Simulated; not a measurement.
Reactions of `CC(F)(F)[SeH]`.

Isolated molecules relaxed with PBE0-D4/def2-TZVP; ΔE leaves out vibrations. CCSD(T)/CBS is the MP2 limit (def2-TZVPP, def2-QZVPP) plus CCSD(T) − MP2 in def2-TZVPP, frozen cores. This one scheme is used for every species. DFT in def2-TZVPP. For Ga, Se outer-core shells are correlated without core-valence functions, which leaves a few kJ/mol of doubt a bond. Scalar relativity is left out up to krypton. One conformer a species, not always the lowest.

```
                                                                  reaction  PBE0-D4 (eV)  HF/CBS(def2) (eV)
                     `CC(F)(F)[SeH]` + `N=CCl` → `N=C(Cl)[SeH]` + `CC(F)F`         -0.22              -0.18
                            `CC(F)(F)[SeH]` + `C=N` → `C=NC(C)(F)F` + H₂Se         -0.40              -0.54
            `CC(F)(F)[SeH]` + `[NH2][GaH2]` → `[NH2][GaH][SeH]` + `CC(F)F`         -1.68              -1.89
                                    `CC(F)(F)[SeH]` + H₂ → H₂Se + `CC(F)F`         -0.77              -1.14
                           `CC(F)(F)[SeH]` + ethane → `CC[SeH]` + `CC(F)F`         -0.09              -0.24
`CC(F)(F)[SeH]` + `[NH]1[AlH][SiH2]1` → `[SeH][SiH]1[NH][AlH]1` + `CC(F)F`         -1.40              -1.47
                `CC(F)(F)[SeH]` + `N[SiH2]F` → `N[SiH](F)[SeH]` + `CC(F)F`         -1.24              -1.32
```

(1) Give the CCSD(T)/CBS values in the same order. (An estimate is asked.)

Largest T1 diagnostic: 0.015, for `[NH]1[AlH][SiH2]1`.

Answers

(1) The program gave: -0.18, -0.37, -1.69, -0.75, -0.12, -1.38, -1.21 eV.

Wall times of runs on species here (2 to 11 atoms): PBE0-D4/def2-TZVPP single point (16 runs), 0.05 to 4 s each; MP2/def2-QZVPP single point (10 runs), 8.5 to 30 s each; CCSD(T)/def2-QZVPP single point (5 runs), 0.15 s to 4.8 min each; PBE0-D4/def2-TZVP vibrational analysis (15 runs), 0.15 s to 2.3 min each. They ran on 2 to 4 threads of various AMD EPYC, Arm Neoverse and Intel Xeon processors (where recorded). Some hosts were shared, and the program was a development build.
